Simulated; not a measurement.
BC4⁺. Charge 1, multiplicity 3. Geometry r2SCAN-D4/def2-SVP, that of the neutral doublet.

```xyz
5

B    -1.762    0.250    1.966
C     1.729   -0.245   -1.930
C    -0.845    0.120    0.943
C     0.871   -0.123   -0.972
C     0.006   -0.001   -0.007
```

At r2SCAN-D4/def2-TZVP, PBE0-D4/def2-TZVP the charge 1 triplet is spin-contaminated (final ⟨S²⟩ up to 2.21, 2.00 for a pure state). The structure comes from a short search, and lower isomers may exist.

Q: Estimate the α-spin orbital energies around the gap (eV) with PBE-D4/def2-TZVP, r2SCAN-D4/def2-TZVP, PBE0-D4/def2-TZVP.

A: 
```tsv
orbital	PBE-D4/def2-TZVP	r2SCAN-D4/def2-TZVP	PBE0-D4/def2-TZVP
HOMO−5	-16.13	-17.23	-18.37
HOMO−4	-15.88	-15.87	-16.93
HOMO−3	-14.97	-15.87	-16.93
HOMO−2	-13.93	-14.19	-15.27
HOMO−1	-13.79	-13.77	-14.54
HOMO	-13.67	-13.77	-14.54
LUMO	-10.94	-10.80	-10.08
LUMO+1	-10.85	-10.80	-10.08
LUMO+2	-7.45	-6.82	-5.98
LUMO+3	-7.26	-6.82	-5.98
LUMO+4	-3.86	-2.65	-2.96
LUMO+5	-3.62	-2.59	-1.88
β HOMO	-13.34	-13.25	-14.06
β LUMO	-12.90	-11.46	-11.01
```

Wall time of the runs with 5 atoms in the input: PBE0-D4/def2-TZVP single point, 2.3 s; r2SCAN-D4/def2-TZVP single point, 2.6 s; PBE-D4/def2-TZVP single point, 7.5 s. They ran on 4 threads of Intel Xeon Platinum 8259CL. This isn't a like-for-like benchmark. The hosts were shared, so the times are rough. The program was a development build.
